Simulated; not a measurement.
The numbers below are computed, except where a source is named.
Cu III, 27 electrons, occupied as [Ar] 3d8 4f1 (not the ground configuration). Code: a radial shooting solver on a logarithmic mesh with Libxc functionals. Model: non-relativistic Kohn-Sham, PBEsol, spin-polarised, spherical densities, point nucleus; open shells are filled with parallel spins first.

Unscreened Slater integrals over Kohn-Sham orbitals (cm^-1). They are taken over the spin-up orbitals. Empty in this configuration: 4s.

F0(4f,4f): 34180
F2(4f,4f): 19256
F4(4f,4f): 12921
F6(4f,4f): 9583.8
F0(4f,3d): 42499
F2(4f,3d): 2200.4
F4(4f,3d): 440.70
G1(4f,3d): 350.41
G3(4f,3d): 196.64
G5(4f,3d): 133.66
F0(4f,3p): 42510
F2(4f,3p): 1600.8
G2(4f,3p): 81.156
G4(4f,3p): 51.787
F0(4f,3s): 42512
G3(4f,3s): 46.299
F0(4f,4s): 42122
G3(4f,4s): 3367.0
F0(3d,3d): 239600
F2(3d,3d): 111490
F4(3d,3d): 69479
F0(3d,3p): 252180
F2(3d,3p): 119550
G1(3d,3p): 147240
G3(3d,3p): 89705
F0(3d,3s): 255890
G2(3d,3s): 111540
F0(3d,4s): 118180
G2(3d,4s): 13122
F0(3p,3p): 268050
F2(3p,3p): 134040
F0(3p,3s): 272060
G1(3p,3s): 180020
F0(3p,4s): 119990
G1(3p,4s): 8396.0
F0(3s,3s): 276460
F0(3s,4s): 120370
G0(3s,4s): 6130.4
F0(4s,4s): 93802

Derived for the open shells (J is the average intra-shell exchange parameter used in DFT+U). 3d: Racah B = F2/49 - 5 F4/441 = 1488 cm^-1, C = 35 F4/441 = 5514 cm^-1, C/B = 3.71, F4/F2 = 0.623, J = (F2 + F4)/14 = 12930 cm^-1. 4f: F4/F2 = 0.671, F6/F2 = 0.498, J = (286 F2 + 195 F4 + 250 F6)/6435 = 1620 cm^-1.

Cost: the run behind this took 0.22 s (wall time) on one thread (processor not recorded).
